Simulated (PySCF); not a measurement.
PySCF input (HF/def2-TZVPD):

```python
from pyscf import gto, scf, dft

mol = gto.M(
    atom='''
    C    -2.30089086   -0.22615182    0.00619749
    C    -1.03523567    0.27814436    0.09106989
    C     0.11819520   -0.48604369   -0.11596630
    C     1.40839242    0.04900140   -0.02457503
    N     2.48030890    0.48443528    0.04924190
    H    -3.16585840    0.39907741    0.17357635
    H    -2.47526605   -1.26801292   -0.23146078
    H    -0.90183162    1.32716992    0.33143923
    H     0.03802727   -1.53898281   -0.35860442
    ''',
    basis='def2-tzvpd',
    charge=0,
    spin=1,
    verbose=4,
)

mf = scf.UHF(mol).density_fit(auxbasis='def2-universal-jkfit')
mf.conv_tol = 1e-9
mf.max_cycle = 100
mf.max_memory = 1500
mf.kernel()
if not mf.converged:
    mf = mf.newton()
    mf.kernel(mf.make_rdm1())
for _ in range(2):
    mo, _, stable, _ = mf.stability(return_status=True)
    if stable:
        break
    mf.kernel(mf.make_rdm1(mo, mf.mo_occ))
mf.analyze()
```

Output:

```
PySCF version 2.14.0

[INPUT] verbose = 4
[INPUT] num. atoms = 9
[INPUT] num. electrons = 35
[INPUT] charge = 0
[INPUT] spin (= nelec alpha-beta = 2S) = 1
[INPUT] symmetry False subgroup None
[INPUT] Mole.unit = angstrom
[INPUT] Symbol           X                Y                Z      unit          X                Y                Z       unit  Magmom
[INPUT]  1 C     -2.300890860000  -0.226151820000   0.006197490000 AA   -4.348053567915  -0.427365002372   0.011711558760 Bohr   0.0
[INPUT]  2 C     -1.035235670000   0.278144360000   0.091069890000 AA   -1.956311890681   0.525616663492   0.172097150294 Bohr   0.0
[INPUT]  3 C      0.118195200000  -0.486043690000  -0.115966300000 AA    0.223356557238  -0.918489458673  -0.219144546679 Bohr   0.0
[INPUT]  4 C      1.408392420000   0.049001400000  -0.024575030000 AA    2.661475949713   0.092599225720  -0.046440076203 Bohr   0.0
[INPUT]  5 N      2.480308900000   0.484435280000   0.049241900000 AA    4.687104525321   0.915450004277   0.093053704853 Bohr   0.0
[INPUT]  6 H     -3.165858400000   0.399077410000   0.173576350000 AA   -5.982605325154   0.754147007401   0.328011763202 Bohr   0.0
[INPUT]  7 H     -2.475266050000  -1.268012920000  -0.231460780000 AA   -4.677574919934  -2.396197141210  -0.437397482778 Bohr   0.0
[INPUT]  8 H     -0.901831620000   1.327169920000   0.331439230000 AA   -1.704214772273   2.507987669561   0.626329371637 Bohr   0.0
[INPUT]  9 H      0.038027270000  -1.538982810000  -0.358604420000 AA    0.071861125565  -2.908256021314  -0.677664140859 Bohr   0.0

nuclear repulsion = 132.004411552429
number of shells = 85
number of NR pGTOs = 304
number of NR cGTOs = 221
basis = def2-tzvpd
ecp = {}

******** <class 'pyscf.df.df_jk.DFUHF'> ********
method = DFUHF
initial guess = minao
damping factor = 0
level_shift factor = 0
DIIS = <class 'pyscf.scf.diis.CDIIS'>
diis_start_cycle = 1
diis_space = 8
diis_damp = 0
SCF conv_tol = 1e-09
SCF conv_tol_grad = None
SCF max_cycles = 100
direct_scf = False
number electrons alpha = 18  beta = 17
Set gradient conv threshold to 3.16228e-05
******** <class 'pyscf.df.df.DF'> ********
auxbasis = def2-universal-jkfit
init E= -209.1468199662
  alpha nocc = 18  HOMO = -0.137815717903322  LUMO = 0.0601732283805283
  beta  nocc = 17  HOMO = -0.323678949719685  LUMO = -0.137815717903308

WARN: HOMO -0.137815717903322 >= LUMO -0.137815717903308

cycle= 1 E= -208.15272178792  delta_E= 0.994  |g|= 0.402  |ddm|= 1.91
  alpha nocc = 18  HOMO = -0.350797391179903  LUMO = 0.0455978308899829
  beta  nocc = 17  HOMO = -0.422309282523531  LUMO = -0.0588234876697911
  HOMO = -0.35079739118  LUMO = -0.0588234876698  gap/eV = 7.94501
cycle= 2 E= -208.220924453196  delta_E= -0.0682  |g|= 0.335  |ddm|= 0.692
  alpha nocc = 18  HOMO = -0.33377082591084  LUMO = 0.0571516345224486
  beta  nocc = 17  HOMO = -0.403376267451613  LUMO = -0.0065824062462454
  HOMO = -0.333770825911  LUMO = -0.00658240624625  gap/eV = 8.90325
cycle= 3 E= -208.271245252509  delta_E= -0.0503  |g|= 0.0764  |ddm|= 0.284
  alpha nocc = 18  HOMO = -0.336736258708278  LUMO = 0.0607703664107952
[...]
  beta  nocc = 17  HOMO = -0.41965365341477  LUMO = 0.0476869149072058
  HOMO = -0.373123699222  LUMO = 0.0476869149072  gap/eV = 11.45084
Extra cycle  E= -208.287199893925  delta_E= -2.17e-10  |g|= 9.03e-06  |ddm|= 1.41e-05
converged SCF energy = -208.287199893925  <S^2> = 1.100333  2S+1 = 2.3240766
uhf_internal: lowest eigs of H = [0.14346916 0.24046497 0.25100695]
<class 'pyscf.df.df_jk.DFUHF'> wavefunction is stable in the internal stability analysis
**** SCF Summaries ****
Total Energy =                        -208.287199893925106
Nuclear Repulsion Energy =             132.004411552429474
One-electron Energy =                 -541.475570312623631
Two-electron Energy =                  201.183958866269052
Two-electron Coulomb Energy =          229.963199318735718
DFT Exchange-Correlation Energy =      -28.779240452466667
HOMO-LUMO gap [eV] =                    11.450840062393500
**** MO energy ****
                             alpha | beta                alpha | beta
MO #1   energy= -15.5883035562693  | -15.5669421288262  occ= 1 | 1
MO #2   energy= -11.2958778085305  | -11.2824135630927  occ= 1 | 1
MO #3   energy= -11.2669009679309  | -11.2762103104399  occ= 1 | 1
MO #4   energy= -11.2624399605722  | -11.2723175294684  occ= 1 | 1
MO #5   energy= -11.2580076024133  | -11.2450786317864  occ= 1 | 1
MO #6   energy= -1.24471793660261  | -1.21254080372484  occ= 1 | 1
MO #7   energy= -1.12644094510227  | -1.10810849478751  occ= 1 | 1
MO #8   energy= -1.01282730321149  | -0.958853121520903 occ= 1 | 1
MO #9   energy= -0.816677201616436 | -0.811242456093815 occ= 1 | 1
MO #10  energy= -0.737218123093733 | -0.734689985044369 occ= 1 | 1
MO #11  energy= -0.652867097117088 | -0.64803631214879  occ= 1 | 1
MO #12  energy= -0.615972651561925 | -0.607774500552878 occ= 1 | 1
MO #13  energy= -0.577120171334656 | -0.548354476518539 occ= 1 | 1
MO #14  energy= -0.561573342520664 | -0.54626864172903  occ= 1 | 1
MO #15  energy= -0.550858534726225 | -0.503610442852775 occ= 1 | 1
MO #16  energy= -0.485880953979007 | -0.462849848675368 occ= 1 | 1
MO #17  energy= -0.475889485522848 | -0.41965365341477  occ= 1 | 1
MO #18  energy= -0.373123699222383 | 0.0476869149072058 occ= 1 | 0
MO #19  energy= 0.0608059333881505 | 0.062078398952465  occ= 0 | 0
MO #20  energy= 0.0819562978005826 | 0.0828065996012186 occ= 0 | 0
MO #21  energy= 0.0843315145165498 | 0.0845954285813675 occ= 0 | 0
MO #22  energy= 0.122237710970306  | 0.123695870130282  occ= 0 | 0
MO #23  energy= 0.130896430917152  | 0.134598509861023  occ= 0 | 0
MO #24  energy= 0.147836931071628  | 0.149373805545301  occ= 0 | 0
MO #25  energy= 0.152219797094295  | 0.154519180072113  occ= 0 | 0
MO #26  energy= 0.184761251670198  | 0.184316247836774  occ= 0 | 0
MO #27  energy= 0.19778213713457   | 0.198545692940193  occ= 0 | 0
MO #28  energy= 0.201272420557842  | 0.20662685320054   occ= 0 | 0
MO #29  energy= 0.20356715906814   | 0.212874952921452  occ= 0 | 0
MO #30  energy= 0.21111506621232   | 0.214476203779426  occ= 0 | 0
MO #31  energy= 0.224196182041605  | 0.223552120304472  occ= 0 | 0
MO #32  energy= 0.224760157888884  | 0.241330447463461  occ= 0 | 0
MO #33  energy= 0.241361232809116  | 0.262975384366941  occ= 0 | 0
MO #34  energy= 0.260869132833737  | 0.264466926921131  occ= 0 | 0
MO #35  energy= 0.264309692681752  | 0.270071383326245  occ= 0 | 0
MO #36  energy= 0.27012170612067   | 0.277945267533342  occ= 0 | 0
MO #37  energy= 0.271497532215936  | 0.281233888879374  occ= 0 | 0
MO #38  energy= 0.296784525559018  | 0.300188480657575  occ= 0 | 0
MO #39  energy= 0.306316165402729  | 0.306977528548369  occ= 0 | 0
MO #40  energy= 0.317372768743845  | 0.319994198402485  occ= 0 | 0
MO #41  energy= 0.320084434915544  | 0.322370517622656  occ= 0 | 0
MO #42  energy= 0.323200865548786  | 0.328353097385868  occ= 0 | 0
MO #43  energy= 0.345121395763321  | 0.350348692112394  occ= 0 | 0
MO #44  energy= 0.354483940003217  | 0.360545502317503  occ= 0 | 0
MO #45  energy= 0.370953783433031  | 0.374862858653525  occ= 0 | 0
MO #46  energy= 0.38082710467551   | 0.385486089886897  occ= 0 | 0
MO #47  energy= 0.382847823845497  | 0.401387023876848  occ= 0 | 0
MO #48  energy= 0.398711319270607  | 0.401418035058446  occ= 0 | 0
MO #49  energy= 0.406908414233931  | 0.407309053738897  occ= 0 | 0
MO #50  energy= 0.416911916664385  | 0.419487278103163  occ= 0 | 0
MO #51  energy= 0.425400094095159  | 0.42922304620284   occ= 0 | 0
MO #52  energy= 0.429522359026115  | 0.437950795281839  occ= 0 | 0
MO #53  energy= 0.455757909872074  | 0.458516955912787  occ= 0 | 0
MO #54  energy= 0.457951959299618  | 0.461943216382388  occ= 0 | 0
MO #55  energy= 0.462465543549758  | 0.465124422366493  occ= 0 | 0
MO #56  energy= 0.466377883586627  | 0.471209675828892  occ= 0 | 0
MO #57  energy= 0.478818457443282  | 0.478565765339605  occ= 0 | 0
MO #58  energy= 0.488909012732523  | 0.489302059376712  occ= 0 | 0
MO #59  energy= 0.491139631335652  | 0.502776627203961  occ= 0 | 0
MO #60  energy= 0.519575056322593  | 0.51988089723533   occ= 0 | 0
MO #61  energy= 0.521865531187448  | 0.524468546234326  occ= 0 | 0
MO #62  energy= 0.540954008954168  | 0.540858822621175  occ= 0 | 0
MO #63  energy= 0.548553330891238  | 0.552647010617497  occ= 0 | 0
MO #64  energy= 0.550783124210327  | 0.552722604188184  occ= 0 | 0
MO #65  energy= 0.557009069937016  | 0.559949441239385  occ= 0 | 0
MO #66  energy= 0.581969569791474  | 0.590839567848226  occ= 0 | 0
MO #67  energy= 0.603231929100963  | 0.609283543161429  occ= 0 | 0
MO #68  energy= 0.618339753270792  | 0.619657652943455  occ= 0 | 0
MO #69  energy= 0.627039206444421  | 0.631223214005707  occ= 0 | 0
MO #70  energy= 0.628333707888369  | 0.64335894213723   occ= 0 | 0
MO #71  energy= 0.65119631568362   | 0.65365833261605   occ= 0 | 0
MO #72  energy= 0.656191446476729  | 0.657201548963667  occ= 0 | 0
MO #73  energy= 0.680423930079159  | 0.687924058024019  occ= 0 | 0
MO #74  energy= 0.704436223243389  | 0.696911990155536  occ= 0 | 0
MO #75  energy= 0.711588498923982  | 0.708639669361544  occ= 0 | 0
MO #76  energy= 0.724927043856649  | 0.725999871848981  occ= 0 | 0
MO #77  energy= 0.747714980044616  | 0.750459199004097  occ= 0 | 0
MO #78  energy= 0.764164815488758  | 0.774925960885091  occ= 0 | 0
MO #79  energy= 0.769178430572158  | 0.780818446699014  occ= 0 | 0
MO #80  energy= 0.779955310009776  | 0.781813683883988  occ= 0 | 0
MO #81  energy= 0.795033004779149  | 0.795080243409136  occ= 0 | 0
MO #82  energy= 0.821302581054712  | 0.826091085726079  occ= 0 | 0
MO #83  energy= 0.834684895305115  | 0.841858434201389  occ= 0 | 0
MO #84  energy= 0.863361365836956  | 0.861791598714486  occ= 0 | 0
MO #85  energy= 0.869022236126779  | 0.870883058793426  occ= 0 | 0
MO #86  energy= 0.882002301471941  | 0.888775073539636  occ= 0 | 0
MO #87  energy= 0.89302363835889   | 0.897939235225879  occ= 0 | 0
MO #88  energy= 0.897804217904971  | 0.898982527148405  occ= 0 | 0
MO #89  energy= 0.898210667217302  | 0.929987452579706  occ= 0 | 0
MO #90  energy= 0.935707653469185  | 0.943221213531913  occ= 0 | 0
MO #91  energy= 0.939621489887169  | 0.943276297796824  occ= 0 | 0
MO #92  energy= 0.964739947806659  | 0.967296192515619  occ= 0 | 0
MO #93  energy= 0.966412912736726  | 0.971604039242023  occ= 0 | 0
MO #94  energy= 1.01636320381998   | 1.02634506545167   occ= 0 | 0
MO #95  energy= 1.04388382312968   | 1.04628002163532   occ= 0 | 0
MO #96  energy= 1.0645153195737    | 1.06931967868406   occ= 0 | 0
MO #97  energy= 1.07749530111465   | 1.06966725671156   occ= 0 | 0
MO #98  energy= 1.12129105946765   | 1.12882270190686   occ= 0 | 0
MO #99  energy= 1.13961579603768   | 1.16690415378184   occ= 0 | 0
MO #100 energy= 1.1643475921379    | 1.17242573189516   occ= 0 | 0
MO #101 energy= 1.18193433255096   | 1.19654605855501   occ= 0 | 0
MO #102 energy= 1.20731416792443   | 1.21361784869424   occ= 0 | 0
MO #103 energy= 1.26356258223187   | 1.27171984101898   occ= 0 | 0
MO #104 energy= 1.29894714841985   | 1.30823968511308   occ= 0 | 0
[...]
```

It need not be the lowest isomer of its formula.

The determinant is spin-contaminated: <S^2> is 1.10 against 0.75 for a pure state.
